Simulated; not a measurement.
Program: an electronic-structure code.

Input:

```yaml
crystal:
  periodic: [false, false, false]
  atoms:
    - { symbol: Si, position_ang: [-0.320028, -0.33491, 0.097564] }
    - { symbol: Si, position_ang: [-0.286389, -0.315054, 2.434799] }
    - { symbol: H, position_ang: [-1.66632, -0.567626, 2.936089] }
    - { symbol: H, position_ang: [0.641728, -1.376183, 2.91615] }
    - { symbol: H, position_ang: [0.186371, 1.025319, 2.875651] }
    - { symbol: Cl, position_ang: [1.57658, -0.083554, -0.686004] }
    - { symbol: Cl, position_ang: [-1.560768, 1.136702, -0.643475] }
    - { symbol: F, position_ang: [-0.8727, -1.753552, -0.460149] }
    - { symbol: H, position_ang: [2.137547, 2.380233, 0.934712] }
    - { symbol: H, position_ang: [2.152579, 2.941524, 1.448562] }
basis:
  gaussian: { orbitals: def2-SVP }
hamiltonian:
  xc: b3lyp
  dispersion: d4
neb:
  order_check: false
  images: 5
  f_tol: 0.05
  max_iterations: 8
  spring: 20.0
  final_atoms:
    - { symbol: Si, position: [0.66166104, 0.31614715, -0.74666673] }
    - { symbol: Si, position: [-0.18247408, 0.29500881, 3.2005458] }
    - { symbol: H, position: [-1.43696187, -0.42695104, 2.853988] }
    - { symbol: H, position: [0.97793224, -0.63781302, 3.16740989] }
    - { symbol: H, position: [-0.30344184, 0.87468715, 4.56952862] }
    - { symbol: Cl, position: [1.00917212, -0.57357492, -2.55959905] }
    - { symbol: Cl, position: [-0.81651014, 1.72115258, -0.92597699] }
    - { symbol: F, position: [0.13961604, -0.82855095, 0.27113215] }
    - { symbol: H, position: [1.89904695, 0.90532795, -0.20841232] }
    - { symbol: H, position: [0.04055953, 1.4074653, 2.23194965] }
  initial_path: idpp
```

Run as:

```bash
$ dft run input.yaml --threads 4 --pin off --max-ram 5120MiB --backend cpu --events-out ev --progress --plain --runs-dir out
```

Q: What happens when this is run?

A: The input was rejected before any iteration.

```
Error: 10 input errors — fix all and re-run
  1. invalid value for `neb.final_atoms`: atom 0 takes position alone, and under basis.gaussian position_ang alone
  2. invalid value for `neb.final_atoms`: atom 1 takes position alone, and under basis.gaussian position_ang alone
  3. invalid value for `neb.final_atoms`: atom 2 takes position alone, and under basis.gaussian position_ang alone
  4. invalid value for `neb.final_atoms`: atom 3 takes position alone, and under basis.gaussian position_ang alone
  5. invalid value for `neb.final_atoms`: atom 4 takes position alone, and under basis.gaussian position_ang alone
  6. invalid value for `neb.final_atoms`: atom 5 takes position alone, and under basis.gaussian position_ang alone
  7. invalid value for `neb.final_atoms`: atom 6 takes position alone, and under basis.gaussian position_ang alone
  8. invalid value for `neb.final_atoms`: atom 7 takes position alone, and under basis.gaussian position_ang alone
  9. invalid value for `neb.final_atoms`: atom 8 takes position alone, and under basis.gaussian position_ang alone
 10. invalid value for `neb.final_atoms`: atom 9 takes position alone, and under basis.gaussian position_ang alone
```

Time and hardware: the B3LYP-D4/def2-SVP path search behind this (10 atoms in its input) lasted 0.03 s of wall time on 4 threads of Arm Neoverse V1. The host was shared with other jobs. The program was a development build.
